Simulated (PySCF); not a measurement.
A GIAO shielding run with PySCF 2.14 (density fitting, non-relativistic, gas phase) on SMILES O1[Si](C=C)(OC)OCC1, C5H10O3Si:

```
$ OMP_NUM_THREADS=1 python probes_run.py task.json out

{"job": {"kind": "nmr", "xc": "KT3", "basis": "pcSseg-1", "pop": false}, "charge": 0, "multiplicity": 1}
C      0.855315     2.514958    -0.665679
C      1.006424     1.313355    -1.236777
Si     0.158915    -0.177958    -0.549551
O      1.245364    -1.364128    -0.214929
C      2.531182    -1.229886     0.321487
O     -1.058736    -0.802832    -1.500623
C     -2.225508    -0.972911    -0.720575
C     -2.163474     0.046561     0.428213
O     -0.801739     0.232439     0.759183
H      1.348802     3.413395    -1.053156
H      0.224845     2.642869     0.221269
H      1.651393     1.224498    -2.120191
H      2.516560    -1.377291     1.414753
H      3.189287    -1.995456    -0.118505
H      2.972876    -0.237680     0.117245
H     -2.262402    -2.004807    -0.325025
H     -3.116976    -0.818376    -1.348815
H     -2.718782    -0.306978     1.311733
H     -2.604225     1.011001     0.113735
```

Hardware: 1 thread of an Arm Neoverse V2, shared host. The job also computes ring-centre shieldings.

(1) How large is the calculation?

(2) How long does it take, and how much memory does it need?

(3) And these other runs on the same molecule and hardware: GIAO shielding at PBE0/pcSseg-1?

## Answers

(1) 78 electrons, 210 basis functions and 1111 auxiliary functions.

(2) 44 s of wall time, with 16 SCF cycles; peak memory 0.89 GiB. Times on a shared host scatter by some tens of per cent.

(3) PBE0/pcSseg-1: 210 functions, 35 s.
